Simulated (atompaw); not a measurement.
# Scattering properties, PAW (atompaw) potential for cadmium

atompaw 4.2.0.5 input, output lines left out:

```
Cd 48
GGA-PBE loggrid 1500 logderivrange -3 5 201
5 5 4 0 0 0
5 1 0
0 0 0
c
c
c
c
v
c
c
c
v
c
v
2
2.85 2.45 2.05 1.50
y
4.15
n
y
2.5
n
y
-0.6
n
custom polynom vanderbiltortho besselshape
3 0.5 troulliermartins
2.00
2.00
2.85
2.85
2.85
2.85
```

The phase is arctan(r·u′/u) with u = r·R(r), unwrapped; energies in Ry, scanned from -3 to 5 Ry. A pole is an energy at which the radial function vanishes at the test radius. The pseudo phase is shifted by a multiple of π to meet the all-electron one at the reference energy, and phase errors are pseudo minus all-electron; the curves can meet again beyond the range given. Levels narrower than the energy grid can be missing from the lists of poles.

| channel | radius (bohr) | reference energy (Ry) | poles, all-electron | poles, pseudo | unbroken range about the reference energy with phases within 0.05 rad | phase error 1 Ry above the reference energy (rad) |
| --- | --- | --- | --- | --- | --- | --- |
| s | 2.86 | -0.39 | 0.99 | 0.99 | the whole range | -0.000 |
| p | 2.86 | -0.09 | 1.94 | 1.94 | below 4.9 | -0.000 |
| d | 2.86 | -0.93 | -0.84, 3.84 | -0.84, 3.96 | the whole range | +0.000 |

Note: ghost states, extra bound levels that the all-electron valence spectrum of the same l lacks: s at -130.0 eV, p at -117.1 eV. A true bound ghost makes a file unfit for plane-wave use.

Phases in the s channel:

```
E (Ry)  all-electron  pseudo
 -3.00         1.335   1.335
 -2.76         1.320   1.320
 -2.52         1.303   1.302
 -2.28         1.281   1.281
 -2.04         1.254   1.253
 -1.80         1.217   1.217
 -1.56         1.166   1.166
 -1.32         1.090   1.090
 -1.08         0.964   0.964
 -0.84         0.722   0.722
 -0.60         0.199   0.199
 -0.36        -0.580  -0.580
 -0.12        -1.064  -1.064
  0.12        -1.290  -1.290
  0.36        -1.412  -1.412
  0.60        -1.489  -1.489
  0.84        -1.543  -1.543
  1.08        -1.585  -1.585
  1.32        -1.620  -1.620
  1.56        -1.651  -1.652
  1.80        -1.682  -1.682
  2.04        -1.713  -1.713
  2.28        -1.746  -1.747
  2.52        -1.785  -1.786
  2.76        -1.833  -1.834
  3.00        -1.896  -1.897
  3.24        -1.986  -1.987
  3.48        -2.129  -2.129
  3.72        -2.381  -2.382
  3.96        -2.852  -2.852
  4.20        -3.498  -3.498
  4.44        -3.962  -3.963
  4.68        -4.210  -4.210
  4.92        -4.349  -4.349
```

Time and hardware: the atompaw run behind this took 0.8 s on one thread (processor not recorded).
